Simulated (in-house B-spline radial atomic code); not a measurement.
Checks on a self-consistent run for the curium ion Cm⁴⁶⁺, [He] 2s2 (2p1/2)2 (2p3/2)3 3s2 3p6 3d10 4s2 (4p1/2)1 (4p3/2)4 4d10 4f6. All numbers are computed (Dirac-Hartree-Fock, average of the jj configuration; Fermi nucleus of rms radius 5.81532 fm) with a B-spline radial code for spherical atoms, not measured.

```tsv
orbital	q	ε (Eh)	<1/r>	<r²>	small-component weight
1s1/2	2	-4840.23672	132.403	0.000231575	0.14075
2s1/2	2	-993.39003	33.9313	0.00336463	0.033666
2p1/2	2	-963.91544	33.8783	0.00229474	0.033814
2p3/2	3	-788.14362	23.9751	0.0034677	0.028018
3s1/2	2	-313.06019	12.4236	0.0214019	0.011863
3p1/2	2	-299.05650	12.3178	0.0191256	0.0118
3p3/2	4	-256.69967	9.76725	0.0247882	0.010293
3d3/2	4	-235.25494	9.6192	0.0183533	0.010066
3d5/2	6	-226.63157	9.10244	0.0198891	0.0096456
4s1/2	2	-131.27221	5.56747	0.0912779	0.0047557
4p1/2	1	-125.09639	5.49618	0.0891272	0.0047048
4p3/2	4	-112.11371	4.62704	0.108805	0.0041682
4d3/2	4	-101.60785	4.4776	0.102564	0.0039604
4d5/2	6	-99.31104	4.30253	0.108191	0.0038244
4f5/2	2.5714	-86.77426	4.12487	0.0895714	0.0035436
4f7/2	3.4286	-86.11687	4.05828	0.0918545	0.0034857
```

Electron-electron repulsion V_ee = 6385.0571 hartree.

Task: What total energy follows from the eigenvalues?

Result: The eigenvalues count the repulsion twice, so E = Σqε - V_ee = -22868.141 - 6385.057 = -29253.198 hartree; the run printed -29253.198.

Task: Does the Dirac virial theorem hold?

Result: For a point nucleus E = -2c²Σq·w, with w the small-component weight. Here Σq·w = 0.77788 and c = 137.0360, so the ratio E/(-2c²Σq·w) is 1.001290; the finite nucleus accounts for the departure from 1.

Task: What diamagnetic shielding (Lamb formula) and susceptibility (Langevin formula) do the radii give?

Result: σ = (α²/3)Σq<1/r> = 757.38/(3·137.036²) = 13444 ppm, and χ = -0.79199×10⁻⁶·Σq<r²> = -2.144×10⁻⁶ cm³/mol with Σq<r²> = 2.7067 bohr². Both are non-relativistic formulas without the paramagnetism of open shells; for so heavy an element the full relativistic shielding is larger by tens of per cent and can be twice as large.

The calculation behind this took 1.9 s of wall time on one thread (processor not recorded).
